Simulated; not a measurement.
Question: The mean radii <r> (bohr) of the occupied orbitals of an atom or ion are listed with their occupations. All-electron calculation, scalar-relativistic Kohn-Sham, SOGGA, spin-polarised, spherical densities, finite nucleus; Fermi nuclear charge, rms radius of each element as measured or else 0.836 A^(1/3) + 0.57 fm. Program: a radial shooting solver on a logarithmic mesh with Libxc functionals.

orbital  occ.      <r>
1s up       1  0.01529
1s down     1  0.01529
2s up       1  0.06432
2s down     1  0.06432
2p up       3  0.05883
2p down     3  0.05882
3s up       1   0.1647
3s down     1   0.1646
3p up       3   0.1667
3p down     3   0.1666
3d up       5   0.1508
3d down     5   0.1508
4s up       1   0.3362
4s down     1   0.3363
4p up       3   0.3503
4p down     3   0.3505
4d up       5   0.3496
4d down     1   0.3499

Name the element and its charge. Open shells, if any, are filled with parallel spins first.

Answer: Z = 85, astatine, charge +43: At43+ in [Kr] 4d6. The 1s radius gives Z: for a bare nucleus <r> = (2 gamma + 1)/(2Z) with gamma = sqrt(1 - (Z/c)^2), 0.01511 bohr for Z = 85, and screening makes it slightly larger (0.01529 here). The occupations add up to 42, and the charge is Z minus that.

The calculation behind this needed 0.2 s on one thread (processor not recorded).
